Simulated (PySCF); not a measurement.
The vertical singlet excitations below were computed for one of the candidates. Computed with TDDFT CAM-B3LYP/def2-SVPD, vertical, gas phase, core orbitals frozen in the response (PySCF 2.14.0, density-fitted response routines). Geometries: PBE0-D3(BJ)/def2-SVP, one conformer each. Relativistic effects are left out although some hold elements past zinc.

```
state  E (eV)       f  main configurations (H = HOMO, L = LUMO)
   S1    5.17   0.174                                 H→L (95%)
   S2    5.27  0.0003                  H-1→L (52%), H-3→L (45%)
   S3    5.80  0.0000                               H→L+1 (88%)
   S4    6.17  0.0039     H-4→L (45%), H-3→L (31%), H-1→L (19%)
   S5    6.49  0.0000                H→L+2 (63%), H-2→L+1 (15%)
   S6    6.52  0.0000     H-4→L (42%), H-1→L (24%), H-3→L (20%)
   S7    6.53  0.0012                               H-2→L (84%)
   S8    6.73  0.0026                             H-1→L+1 (76%)
   S9    7.20   0.133                               H→L+4 (76%)
  S10    7.28   0.029                               H→L+3 (78%)
```

**Question.** Which structure fits?
A. `CC(=S)CS`
B. `Brc1cnsn1`
C. `NC(=O)CS`
D. `N#CCCS`

**Answer.** B. Its S1 lies at 5.17 eV; the nearest of the others has S1 at 5.53 eV. S1 is HOMO→LUMO (95%). Löwdin shares by element: HOMO bromine 32%, sulfur 31%, carbon 24%; LUMO nitrogen 47%, sulfur 22%, carbon 13% or more (atoms not listed hold the other 18%). At the same level the other candidates give, for their lowest levels:
- `N#CCCS`: 5.53 eV (f 0.005); 6.39 eV (f 0.029); 7.43 eV (f 0.020); 7.56 eV (f 0.000); 7.69 eV (f 0.022); T1 5.11 eV; HOMO -8.87, LUMO 0.40 eV
- `CC(=S)CS`: 2.50 eV (f 0.000); 4.43 eV (f 0.018); 5.58 eV (f 0.261); 5.77 eV (f 0.006); 6.12 eV (f 0.099); T1 2.05 eV; HOMO -7.91, LUMO -1.23 eV
- `NC(=O)CS`: 5.61 eV (f 0.003); 5.73 eV (f 0.001); 6.40 eV (f 0.030); 7.07 eV (f 0.019); 7.26 eV (f 0.010); T1 5.18 eV; HOMO -8.61, LUMO 0.63 eV
Triplets come from the Tamm–Dancoff approximation.

Run times: 4 timed runs behind this (TDDFT CAM-B3LYP/def2-SVPD; inputs of 7 to 11 atoms) took 30 s to 2 min of wall time each, on one thread (processor not recorded).
